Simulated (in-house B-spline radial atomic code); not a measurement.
Radial electron density of neutral californium, [Rn] 5f10 7s2. Method: scalar-relativistic (X2C) LDA VWN5, spin-polarised, spherical fractional occupations, Fermi nucleus of rms radius 5.84348 fm. Calculated with an all-electron radial atomic-structure program (B-spline basis).

One-electron X2C: radii and densities carry no picture-change correction, so inner-shell <1/r> comes out high (for 1s by about 2 % at Z = 33, 5 % at 54, 10 % at 75, 30 % at 118) and <r> low.

Columns: r (bohr), 4πr²n(r) (electrons per bohr), bar.

```
0.000204    9.446 ##
0.000259    12.57 ###
0.000328    16.49 ####
0.000415    21.43 #####
0.000526    27.68 ######
0.000666    35.42 ########
0.000844    44.97 ##########
 0.00107    56.53 #############
 0.00136    70.35 ################
 0.00172    85.84 ###################
 0.00218      103 #######################
 0.00276    120.5 ###########################
 0.00349    136.8 ###############################
 0.00443    149.9 ##################################
 0.00561      157 ###################################
 0.00711    156.2 ###################################
   0.009    147.6 #################################
  0.0114    134.8 ##############################
  0.0145    125.8 ############################
  0.0183      130 #############################
  0.0232    151.5 ##################################
  0.0294      181 ########################################
  0.0373    196.7 ############################################
  0.0472    183.9 #########################################
  0.0598    158.7 ####################################
  0.0758    158.4 ###################################
   0.096    184.4 #########################################
   0.122    184.2 #########################################
   0.154    142.2 ################################
   0.195    121.1 ###########################
   0.247    139.4 ###############################
   0.314    125.2 ############################
   0.397    75.35 #################
   0.503     50.3 ###########
   0.638     47.3 ###########
   0.808    36.67 ########
    1.02    23.92 #####
     1.3    15.54 ###
    1.64    9.392 ##
    2.08    4.494 #
    2.64     1.92 
    3.34   0.9846 
    4.24   0.5607 
    5.37   0.2575 
     6.8  0.07757 
    8.62  0.01352 
    10.9 0.001272 
    13.8 5.594e-05
```

On this grid the curve has 4 maxima, near 0.00561, 0.0373, 0.096, 0.247 bohr.

The 5f down radial function P(r) = rR(r), positive near the nucleus:

```json
{"r (bohr)": "0.0183", "P": "0.001689"}
{"r (bohr)": "0.0294", "P": "0.008165"}
{"r (bohr)": "0.0472", "P": "0.03477"}
{"r (bohr)": "0.0758", "P": "0.1217"}
{"r (bohr)": "0.122", "P": "0.3155"}
{"r (bohr)": "0.195", "P": "0.5027"}
{"r (bohr)": "0.314", "P": "0.2836"}
{"r (bohr)": "0.503", "P": "-0.4555"}
{"r (bohr)": "0.808", "P": "-0.9636"}
{"r (bohr)": "1.3", "P": "-0.7762"}
{"r (bohr)": "2.08", "P": "-0.3871"}
{"r (bohr)": "3.34", "P": "-0.1404"}
{"r (bohr)": "5.37", "P": "-0.03766"}
{"r (bohr)": "8.62", "P": "-0.005953"}
```

A run of the calculation behind this took 0.45 s on one thread (processor not recorded).
